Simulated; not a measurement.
Consider the ligand exchange at the Si–C bond: `O[SiH](F)C[SiH3]` + H₂S → `O[SiH](F)S` + `C[SiH3]`.

Isolated molecules relaxed with PBE0-D4/def2-TZVP; ΔE leaves out vibrations. CBS: MP2 limit from def2 TZ/QZ plus the TZ coupled-cluster correction, frozen cores. This one scheme is used for every species. DFT in def2-TZVPP. B3LYP here is the variant with VWN-RPA as its local correlation; programs differ in this. One conformer a species, not always the lowest.

```csv
species,B3LYP energy (Eh)
`O[SiH](F)C[SiH3]`,-796.66513
H₂S,-399.42676
`O[SiH](F)S`,-864.85225
`C[SiH3]`,-331.26205
```

Work out ΔE.

ΔE = (-864.85225) + (-331.26205) − (-796.66513) − (-399.42676) = -0.02241 Eh = -14.1 kcal/mol. CCSD(T)/CBS gives -12.7 kcal/mol.

Largest T1 diagnostic among the species: 0.012.

The D4 term adds +0.9 kcal/mol with B3LYP and +0.6 kcal/mol with PBE0; it sums over pairs of atoms, weighted by their polarisabilities, and B3LYP, whose exchange is more repulsive, gets the larger term. In def2-TZVPP, CCSD(T) changes the Hartree–Fock value by +1.5 kcal/mol (the triples alone add −0.1 kcal/mol) and MP2 changes it by +0.7 kcal/mol.

Wall-clock times of runs on species here (3 to 12 atoms): PBE0-D4/def2-TZVPP single point (4 runs), 0.25 to 5.5 s each; CCSD(T)/def2-TZVPP single point (4 runs), 0.3 s to 4.8 min each. They ran on 2 to 4 threads of Arm Neoverse V1 or Arm Neoverse V2 (where recorded). Some hosts were shared, and the program was a development build.
